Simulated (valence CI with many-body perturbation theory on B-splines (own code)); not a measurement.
# Bk23+: input, log and results

Computed by relativistic CI+MBPT: six valence electrons over a frozen Dirac-Fock core [Xe] 4f14, a basis of 7 s, 7 p, 8 d, 6 f, 4 g, 1 h functions for each j, with the one-electron correlation potential Σ1 (screened to all orders), the two-electron term Σ2, the three-electron term Σ3, Breit, model QED; selected single and double excitations, second order for the rest, scaled by the run's own slope (own B-spline code, finite nucleus).

Command, and the settings that its task file holds:

```sh
python run_cv.py task.json out
```

```
atom Bk  Z=97  mass_number=247  rms_radius_fm=5.8153
core [Xe] 4f14
valence 5d6
avg = 1
basis = M
breit = 1
cap = 60000
capref = 1200
cscale = 1
de = 0.0
dress = 0
eps = 2e-08
extrap = 1
h = 0.27
hh = 1
l2 = 3
lcore = 6
maxit = 60
n2 = 5
natural = 1
nlev = 35
nno = [4, 4, 5, 4, 3, 1]
nroot = 26
nsp = [3, 3, 3, 2, 1, 0]
pt2 = 1
qed = 1
rpa = 1
s1 = 1
s2 = 1
s3 = 1
screen = 1
tol = 2e-05
whole = 1
```

It took 37 min on 1 thread of Intel(R) Xeon(R) Processor @ 2.30GHz (shared host).

Log. The first blocks belong to the next ion, which gives the ionisation energy. Fields: 2J, parity (1 odd), roots, reference size, generating configurations, candidates as configurations/state functions, variational space P, stored matrix elements, Davidson steps; e2 is the range of second-order energies in hartree. The first line gives the box (bohr), its intervals, the orbitals and the steps of their self-consistent field. Window is the range of levels sought, series limit the energy at which the first omitted orbital would enter, core excitation an estimate of the first excitation out of the core, left out the lowest levels not solved, and shifts from estimates the range by which levels moved from their first estimate, all in cm⁻¹.

```
rmax 7.9 intervals 60 orbitals 59 references ['5d6', '5d5 6s', '5d5 5f', '5d5 6p'] scf 6 t 1.7
2J=5 par=0 roots 2 ref 10 generators 4 cand 3466/45082 P 650/5988 nnz 8.6e+06 it 5
2J=5 par=0 roots 2 ref 10 generators 13 cand 14843/476088 P 2056/27994 nnz 1.3e+08 it 6
   second order: generators 29 cand 32020/1230264 e2 -0.00024 -0.00016
reference levels 524, estimated 34, window 485757 1/cm; series limit 3092971, core excitation 889514
2J=8 par=0 roots 7 ref 19 generators 14 cand 17661/1566922 P 643/11978 nnz 3e+07 it 9
2J=8 par=0 roots 7 ref 19 generators 21 cand 24261/2326980 P 1578/32993 nnz 1.9e+08 it 8
   second order: generators 53 cand 64422/8474264 e2 -0.00255 -0.00201
2J=4 par=0 roots 8 ref 25 generators 13 cand 17744/1207979 P 715/11983 nnz 2.9e+07 it 6
2J=4 par=0 roots 8 ref 25 generators 23 cand 25038/1756631 P 1836/33379 nnz 1.9e+08 it 8
   second order: generators 54 cand 63805/6319502 e2 -0.00198 -0.00117
2J=0 par=0 roots 5 ref 9 generators 13 cand 16734/276410 P 2443/12000 nnz 2.1e+07 it 5
2J=0 par=0 roots 5 ref 9 generators 23 cand 23186/399304 P 4101/28461 nnz 6.5e+07 it 6
   second order: generators 56 cand 60562/1303830 e2 -0.00036 -0.00016
2J=6 par=0 roots 6 ref 23 generators 10 cand 15581/1429674 P 538/11999 nnz 3.1e+07 it 7
2J=6 par=0 roots 6 ref 23 generators 17 cand 23152/2142077 P 1315/32009 nnz 1.9e+08 it 7
   second order: generators 44 cand 59282/7096167 e2 -0.00221 -0.00169
2J=2 par=0 roots 4 ref 15 generators 10 cand 15470/769880 P 862/11979 nnz 2.8e+07 it 6
2J=2 par=0 roots 4 ref 15 generators 17 cand 22721/1131952 P 2282/34093 nnz 1.8e+08 it 8
   second order: generators 44 cand 59340/3747096 e2 -0.00072 -0.00050
left out: unestimated 1073149, estimated none, shifts from estimates -188 to 25
operators 5.7
```

The Davidson iterations converged.

No measured levels were compared; by estimate terms of the open shell hold to 2 to 4 % of their energy, and close levels can change places. Not all symmetries were solved, so the list stops early. Among the levels kept, up to 560 cm⁻¹ of a level comes from second order outside the variational space, and about a tenth of that is noise between levels of different J, which matters for small intervals. Only levels of the ground parity were solved; by the run's estimate the other parity begins above the list, which can be wrong where configurations are misplaced.

```yaml
Valence_energy: -157.4291 hartree
Ionisation_energy: "622.25 eV (NIST: 621 ± 4 eV (theoretical))"
Reference_configurations_for_the_orbitals: 5d6, 5d5 6s, 5d5 5f, 5d5 6p
Radial_orbitals: 59
Box_radius: 7.852 bohr
Largest_variational_space: 34093
Lowest_levels: (5d3/2^4 5d5/2^2) J=4 0.0, (5d3/2^4 5d5/2^2) J=2 13579, (5d3/2^4 5d5/2^2) J=0 46509, (5d3/2^3 5d5/2^3) J=3 100810, (5d3/2^3 5d5/2^3) J=4 105140, (5d3/2^3 5d5/2^3) J=1 109910 cm⁻¹
```

Levels are named by their leading jj configuration (3d3/2^4 stands for four electrons in 3d with j = 3/2), which in mixed levels can hold well under half, so a name can repeat and another be missing.
